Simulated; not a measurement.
Reactions of `F[SiH]([AlH2])[GeH3]`.

Isolated molecules relaxed with PBE0-D4/def2-TZVP; ΔE leaves out vibrations. CCSD(T)/CBS adds triple-zeta CCSD(T) − MP2 to the extrapolated MP2 energy (def2 sets, frozen cores). This one scheme is used for every species. For Ge outer-core shells are correlated without core-valence functions, which leaves a few kJ/mol of doubt a bond. Scalar relativity is left out up to krypton. Each species was taken in one conformer, which may not be the lowest. Close contacts that the SMILES don't draw, and that count in the energies: Al···F 2.08 Å in `C=C(F)[SiH2][O][AlH2]`.

**Question.** Order these by ΔE at CCSD(T)/CBS, lowest first. (An estimate is asked.)
A. `F[SiH]([AlH2])[GeH3]` + `NB(O)Cl` → `NB(Cl)[O][GeH3]` + `F[SiH2][AlH2]`
B. `F[SiH]([AlH2])[GeH3]` + `CC` → `CC[SiH](F)[AlH2]` + GeH₄
C. `F[SiH]([AlH2])[GeH3]` + `NC#C[SiH3]` → `[AlH2][NH]C#C[SiH3]` + `F[SiH2][GeH3]`
D. `F[SiH]([AlH2])[GeH3]` + `C=C(F)[SiH2]O` → `C=C(F)[SiH2][O][AlH2]` + `F[SiH2][GeH3]`
E. `F[SiH]([AlH2])[GeH3]` + `CC#CS` → `CC#C[S][GeH3]` + `F[SiH2][AlH2]`
F. `F[SiH]([AlH2])[GeH3]` + `[SiH3]S` → `[AlH2][S][SiH3]` + `F[SiH2][GeH3]`

**Answer.** D (-188.9 kJ/mol), F (-130.5 kJ/mol), C (-113.0 kJ/mol), E (-31.5 kJ/mol), A (+1.1 kJ/mol), B (+22.1 kJ/mol).

Largest T1 diagnostic: 0.014, for `[AlH2][NH]C#C[SiH3]`.

Wall-clock times of runs on species here (5 to 13 atoms): PBE0-D4/def2-TZVP relaxation (16 runs), 2.5 to 73 s each; PBE0-D4/def2-TZVP vibrational analysis (12 runs), 17 s to 2.5 min each. They ran on 2 to 4 threads of various Arm Neoverse and Intel Xeon processors (where recorded). Some hosts were shared, so the times are rough. The program was a development build.
